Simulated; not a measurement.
Reactions of CH₄FGaS₂ (`CS[S][GaH][F]`).

Program: an electronic-structure code. Geometries: PBE0-D4/def2-TZVP. ΔE: electronic, gas phase. CBS: MP2 limit from def2 TZ/QZ plus the TZ coupled-cluster correction, frozen cores. This one scheme is used for every species, atoms too. For atomizations the MP2-based limit and the directly extrapolated one differ by several kJ/mol either way, and by 10 to 25 for some Ge, Se and Sn compounds, so smaller differences from it don't rank the levels. Functionals use def2-TZVPP. B3LYP here is the variant with VWN-RPA as its local correlation; programs differ in this. Open shells (•) are unrestricted, without spin–orbit coupling. Spin–orbit coupling would lower the free atoms: a little for C, F, S; clearly for Ga. def2 core potentials past Kr. Bonds to Br, Ga, I, Se are less sure, by a few kJ/mol each and by 10 to 20 or more in all where they break to atoms, as the def2 sets lack core-valence functions. Scalar relativity is left out up to krypton. Each species was taken in one conformer, which may not be the lowest. Close contacts that the SMILES don't draw, and that count in the energies: Ga···F 2.19 Å in `FC[O][GaH][F]`.

```
                                            reaction  CCSD(T)/CBS(def2) (kJ/mol)
   `CS[S][GaH][F]` + `CCI` → `[F][GaH][I]` + `CCSSC`                         -49
`CS[S][GaH][F]` + `C[SeH]` → `C[Se][GaH][F]` + `CSS`                           ?
      `CS[S][GaH][F]` + HBr → `[F][GaH][Br]` + `CSS`                         -41
            `CS[S][GaH][F]` → `[F][GaH]`• + `CS[S]`•                         290
      `CS[S][GaH][F]` + H₂S → `[F][GaH][SH]` + `CSS`                          -7
       `CS[S][GaH][F]` → C• + F• + Ga• + 4 H• + 2 S•                           ?
   `CS[S][GaH][F]` + `CCO` → `CC[O][GaH][F]` + `CSS`                          22
   `CS[S][GaH][F]` + `OCF` → `FC[O][GaH][F]` + `CSS`                          21
```

**Question.** Fill in the missing values. (Estimate.)

**Answer.** The program gave: `CS[S][GaH][F]` + `C[SeH]` → `C[Se][GaH][F]` + `CSS`: -21.8 kJ/mol; `CS[S][GaH][F]` → C• + F• + Ga• + 4 H• + 2 S•: +2912.7 kJ/mol.

Largest T1 diagnostic: 0.022, for `CS[S]`•.

Wall times of runs on species here (2 to 13 atoms): PBE0-D4/def2-TZVPP single point (17 runs), 0.25 to 3.8 s each; PBE0-D4/def2-TZVP relaxation (17 runs), 0.6 s to 2 min each; CCSD(T)/def2-TZVPP single point (17 runs), 0.3 s to 5.2 min each; PBE0-D4/def2-TZVP vibrational analysis (17 runs), 2.9 s to 3.2 min each. They ran on 2 to 4 threads of various AMD EPYC, Arm Neoverse and Intel Xeon processors (where recorded). Some hosts were shared, so the times are rough. The program was a development build.
